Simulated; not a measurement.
Pu60+, 34 electrons, occupied as [Ar] 3d10 4s2 4p4 (the NIST ground configuration). Method: Dirac Kohn-Sham, relativistic LDA (MacDonald-Vosko exchange, VWN5 correlation), spin-unpolarised, spherical densities, finite nucleus; open shells fill j = l - 1/2 first; Fermi nuclear charge, rms radius 5.8948 fm; computed with a radial shooting solver on a logarithmic mesh with Libxc functionals.

Spin-orbit splittings of the eigenvalues, e(l+1/2) - e(l-1/2), with zeta = 2 splitting/(2l+1) and mean radii in bohr:

shell  occ.  splitting (eV)  zeta (eV)  <r> j=l-1/2  <r> j=l+1/2
2p        6            4204       2803      0.04430      0.05469
3p        6            1013      675.5       0.1319       0.1495
3d       10           207.8      83.12       0.1283       0.1334
4p        4           349.6      233.1       0.2747       0.2996

The calculation behind this took 0.11 s (wall time) on one thread (processor not recorded).
